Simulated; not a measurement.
Someone proposes this structure and relaxes it. GaI2 (intended: SMILES [I][Ga][I]), every atom displaced at random, sigma 0.20 A.

```xyz
3

Ga     0.9717     0.2937     0.3385
I     -0.8527     1.4017    -1.6861
I     -0.1190    -1.6954     1.3476
```
Charge 0, spin multiplicity 2.

### Question
Does this structure survive relaxation with B3LYP (VWN5)/def2-TZVP with def2 ECPs, unrestricted, and what comes out?

### Answer
After 6 energy evaluations the energy has fallen by 0.380 eV and the intended bonds are there. The end point (C2v): minimum.

Final geometry:
```xyz
3

Ga     0.7276     0.3174     0.1718
I     -0.7012     1.4562    -1.6406
I     -0.0264    -1.7737     1.4688
```

At the end point <S²> = 0.75. Spin–orbit coupling is left out, which matters for heavy atoms. Bonds are judged by distance (1.2 times the sum of covalent radii, 1.32 for bridging hydrogen, 1.5 where pieces are held stiffly; atoms across a flat four-ring of two O, N, S or halogen bridges, and doubly bridged s-block atoms, are not joined).
